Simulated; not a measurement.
Molecule: C2Cl3, net charge -1, singlet state. It need not be the lowest isomer of its formula. Whether it binds its extra electron was not tested at this geometry. 
Structure (B3LYP-D3(BJ)/def2-TZVP minimum search):
```xyz
5

Cl     2.2012     0.6636    -0.0054
C      1.0459    -0.7274    -0.0452
C     -0.2236    -0.3550    -0.0112
Cl    -0.9825     1.2962     0.0675
Cl    -1.5089    -1.5777    -0.0422
```
Charge -1, spin multiplicity 1.

Basis-set convergence of Hartree-Fock and CCSD correlation energies (hartree) with the program. Cores are frozen in the correlated levels unless marked. No spin-orbit coupling. Non-relativistic. This anion needs diffuse functions, which these sets lack.

```
basis        functions        E(HF)  E(corr, CCSD)
-----------  ---------  -----------  -------------
cc-pV(D+d)Z         97  -1454.19358       -0.71912
cc-pV(T+d)Z        177  -1454.26006       -0.93217
cc-pV(Q+d)Z        302          ___            ___
```

Problem. Some entries are withheld; supply them.

Solution. 
- cc-pV(Q+d)Z, E(HF): -1454.27775
- cc-pV(Q+d)Z, E(corr, CCSD): -1.00526
